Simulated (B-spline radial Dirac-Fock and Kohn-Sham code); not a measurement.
Muonic X-ray lines of ²²²Rn

Nucleus: ²²²Rn, uniformly charged sphere, rms radius 5.6915 fm (measured, Angeli and Marinova 2013).

Input file task.json (cfg lists n, l and occupation; rrms is the nuclear radius in fm):

```json
{"items": [{
  "Z": 86,
  "q": 0,
  "cfg": [[1, 0, 2], [2, 0, 2], [2, 1, 6], [3, 0, 2], [3, 1, 6], [3, 2, 10], [4, 0, 2], [4, 1, 6], [4, 2, 10], [4, 3, 14], [5, 0, 2], [5, 1, 6], [5, 2, 10], [6, 0, 2], [6, 1, 6]],
  "A": 222,
  "rrms": 5.6915,
  "do": "muonic",
  "nuclei": [[222, 222.017576, 5.6915, "measured", "sphere"]]
}]}
```

Command: `python xray2_run.py task.json out`

The computed values come from an atomic code on a B-spline grid: the Dirac equation of a negative muon with reduced mass in the field of a spherical finite nucleus, with the Uehling potential to all orders; nuclear polarisation, deformation, hyperfine structure, self-energy, higher-order vacuum polarisation, relativistic recoil and electron screening are left out.

```tsv
transition	energy (keV)	point nucleus, no QED (keV)
2p3/2 → 1s1/2	6073	18050
2p1/2 → 1s1/2	5874	17370
3p3/2 → 1s1/2	8837	20990
3d5/2 → 2p3/2	2709	2997
3d3/2 → 2p1/2	2856	3627
4f7/2 → 3d5/2	1033	1029
4f5/2 → 3d3/2	1073	1072
5g9/2 → 4f7/2	475.1	472.7
6h11/2 → 5g9/2	256.9	255.9
```

The 2p fine-structure splitting is 198.7 keV, and 2s lies 1392 keV above 2p1/2.
